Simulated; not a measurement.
Program: an electronic-structure code. Geometries: PBE0-D4/def2-TZVP. ΔE: electronic, gas phase. CBS: MP2 limit from def2 TZ/QZ plus the TZ coupled-cluster correction, frozen cores. This one scheme is used for every species. DFT in def2-TZVPP. Each species was taken in one conformer, which may not be the lowest.

`[BH2][AlH][O]C` + `BO` → `BOB` + `C[O][AlH2]`  (cleavage of the B–Al bond)

```tsv
level	ΔE (kJ/mol)	difference from CCSD(T)/CBS
PBE0-D4	-134.4	7.8
r2SCANh-D4	-142.1	0.1
CAM-B3LYP-D4	-150.2	-8.0
B2PLYP	-148.2	-6.0
CAM-B3LYP	-150.8	-8.6
RPA@PBE/def2-TZVPP	-139.0	3.2
CCSD/def2-SVP	-150.1	-7.9
HF/def2-QZVPP	-160.5	-18.3
HF/CBS(def2)	-160.7	-18.5
MP2/CBS(def2)	-150.5	-8.3
CCSD(T)/CBS	-142.2	0
```

Largest T1 diagnostic among the species: 0.014.

In def2-TZVPP, CCSD(T) changes the Hartree–Fock value by +17.8 kJ/mol (the triples alone add +0.9 kJ/mol) and MP2 changes it by +9.4 kJ/mol. From r2SCAN to r2SCAN0 (25 % exact exchange), in def2-TZVPP and without D4, ΔE moves by −3.0 kJ/mol. At CCSD(T), def2-SVP lies −8.2 kJ/mol from the extrapolated value and def2-TZVPP +0.8 kJ/mol.

CCSD(T)/CBS has its own doubt, a few kJ/mol and more with outer-core shells, so smaller differences from it don't rank the levels.

Wall-clock times of runs on species here (5 to 10 atoms): CCSD(T)/def2-SVP single point (4 runs), 0.3 to 3.2 s each; CCSD(T)/def2-QZVPP single point (2 runs), 37 to 71 s each. They ran on 2 to 4 threads of various Arm Neoverse and Intel Xeon processors (where recorded). Some hosts were shared, so the times are rough. The program was a development build.
